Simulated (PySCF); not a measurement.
H$_{4}$AlFO$_{2}$Si, singlet, geometry from GFN2-xTB (such geometries of metal compounds can be far from the true shape); PBE0/6-31G, IEF-PCM(water) run with PySCF.

A correct input:

Here is a job for PySCF.
```python
from pyscf import gto, scf, dft, solvent

mol = gto.Mole()
mol.atom = '''
    Si   -1.46832530    0.06423128   -0.10227882
    F    -1.78127874   -1.36541665   -0.80278447
    Al    0.90317114    0.27696542    0.21009793
    O     1.29103346    1.68214361    0.98475066
    O     1.87860507   -0.93123026   -0.34410636
    H    -2.14433213    0.97943004   -1.03448384
    H    -2.32988076   -0.02073112    1.08684555
    H     1.56683525    2.47307747    1.42578108
    H     2.39710761   -1.65012188   -0.67760630
'''
mol.basis = '6-31g'
mol.verbose = 4
mol.build()

mf = dft.RKS(mol)
mf.xc = 'pbe0'
mf = mf.PCM()
mf.with_solvent.method = 'IEF-PCM'
mf.with_solvent.eps = 78.3553
mf.kernel()
```

It converges to -784.12283 Eh.

Edit:
```diff
 mf.with_solvent.method = 'IEF-PCM'
-mf.with_solvent.eps = 78.3553
+mf.with_solvent.eps = 1.78
 mf.kernel()
```

What does the program do after this edit?

The optical dielectric constant of water was typed for the static one. The run ends without an error, but with the wrong result: -784.11206 Eh against -784.12283 Eh for the correct input (6.75 kcal/mol).

Edit:
```diff
 mf.xc = 'pbe0'
-mf = mf.PCM()
-mf.with_solvent.method = 'IEF-PCM'
-mf.with_solvent.eps = 78.3553
+mf.PCM()
 mf.kernel()
```

What does the program do after this edit?

mf.PCM() returns a new object, which wasn't kept. The run ends without an error, but with the wrong result: -784.10657 Eh against -784.12283 Eh for the correct input (10.20 kcal/mol).

Edit:
```diff
 mf = mf.PCM()
-mf.with_solvent.method = 'IEF-PCM'
+mf.with_solvent.method = 'IEFPCM-SMD'
 mf.with_solvent.eps = 78.3553
```

What happens when this is run?

The model's name is misspelt. The program stops before any SCF cycle: `RuntimeError: Unknown implicit solvent model: IEFPCM-SMD`.
